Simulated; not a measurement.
Start from `B[Se]C` and change one atom or group to get `C[Se]BCl`.

PBE0-D4/def2-TZVP geometries, multiplicity 1. Each molecule was computed in one conformer, which needn't be the lowest.

Scalar relativity is left out up to krypton.

```
                                      property  `B[Se]C`
       HOMO–LUMO gap (ωB97M-V/def2-TZVPP) / eV     10.23
            LUMO energy (PBE0/def2-TZVPP) / eV     -1.22
size of the dipole moment (PBE/def2-TZVPP) / D      1.68
           HOMO energy (B3LYP/def2-TZVPP) / eV     -7.19
         LUMO energy (ωB97M-V/def2-TZVPP) / eV      0.68
             LUMO energy (PBE/def2-TZVPP) / eV     -2.12
```

What does the change do to each property? (An estimate is asked.)

Computed: 
```json
{"property": "HOMO–LUMO gap (ωB97M-V/def2-TZVPP) / eV", "`C[Se]BCl`": "10.14", "shift": "-0.09"}
{"property": "LUMO energy (PBE0/def2-TZVPP) / eV", "`C[Se]BCl`": "-1.22", "shift": "0.00"}
{"property": "size of the dipole moment (PBE/def2-TZVPP) / D", "`C[Se]BCl`": "2.24", "shift": "0.56"}
{"property": "HOMO energy (B3LYP/def2-TZVPP) / eV", "`C[Se]BCl`": "-7.08", "shift": "0.11"}
{"property": "LUMO energy (ωB97M-V/def2-TZVPP) / eV", "`C[Se]BCl`": "0.74", "shift": "0.06"}
{"property": "LUMO energy (PBE/def2-TZVPP) / eV", "`C[Se]BCl`": "-2.09", "shift": "0.03"}
```

Dipoles are sizes alone; their direction can turn.

B3LYP here is the variant with VWN-RPA as its local correlation; programs differ in this.

Spin–orbit coupling is left out; it splits and shifts lone-pair levels of the heavy atoms by tenths of an eV.

Positive LUMOs are unbound, so they and the gaps depend on the basis.

Wall times of runs on species here (8 atoms): PBE0-D4/def2-TZVPP single point (2 runs), 2.4 to 4 s each; B97M-V/def2-TZVPP single point (2 runs), 7 to 9 s each; wB97M-V/def2-TZVPP single point (2 runs), 8.5 to 13 s each; PBE0-D4/def2-TZVP relaxation (2 runs), 51 to 76 s each; PBE0-D4/def2-TZVP vibrational analysis (2 runs), 91 s to 3.3 min each. They ran on 2 to 4 threads of Arm Neoverse V1 (where recorded). Some hosts were shared with other jobs. The program was a development build.
